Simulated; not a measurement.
Results of a calculation; reference values are marked as such.
Q: The mean radii <r> (bohr) of the occupied orbitals of an atom or ion are listed with their occupations. Level of theory: non-relativistic Kohn-Sham, TPSS, spin-polarised, spherical densities, point nucleus; meta-GGA in the generalised Kohn-Sham scheme (a radial shooting solver on a logarithmic mesh with Libxc functionals).

| orbital | occ. | <r> |
|---|---|---|
| 1s up | 1 | 0.01558 |
| 1s down | 1 | 0.01558 |
| 2s up | 1 | 0.06508 |
| 2s down | 1 | 0.06508 |
| 2p up | 3 | 0.05485 |
| 2p down | 3 | 0.05485 |
| 3s up | 1 | 0.1613 |
| 3s down | 1 | 0.1613 |
| 3p up | 3 | 0.1528 |
| 3p down | 3 | 0.1528 |
| 3d up | 5 | 0.1321 |
| 3d down | 5 | 0.1321 |
| 4s up | 1 | 0.3408 |
| 4s down | 1 | 0.3408 |
| 4p up | 3 | 0.3394 |
| 4p down | 3 | 0.3394 |
| 4d up | 5 | 0.3337 |
| 4d down | 5 | 0.3337 |
| 4f up | 7 | 0.3167 |
| 4f down | 7 | 0.3166 |
| 5s up | 1 | 0.6952 |
| 5s down | 1 | 0.6939 |
| 5p up | 3 | 0.7216 |
| 5p down | 3 | 0.7200 |
| 5d up | 5 | 0.7924 |
| 5d down | 5 | 0.7908 |
| 6s up | 1 | 1.577 |
| 6s down | 1 | 1.598 |
| 6p up | 3 | 1.779 |
| 6p down | 3 | 1.808 |
| 5f up | 7 | 1.110 |
| 5f down | 2 | 1.137 |
| 7s up | 1 | 4.265 |

Name the element and its charge. Open shells, if any, are filled with parallel spins first.

A: Z = 97, berkelium, charge +1: Bk+ in [Rn] 5f9 7s1. The 1s radius gives Z: for a bare nucleus <r> = 1.5/Z, 0.01546 bohr for Z = 97, and screening makes it slightly larger (0.01558 here). The occupations add up to 96, and the charge is Z minus that.

The run behind this took 0.4 s (wall time) on one thread (processor not recorded).
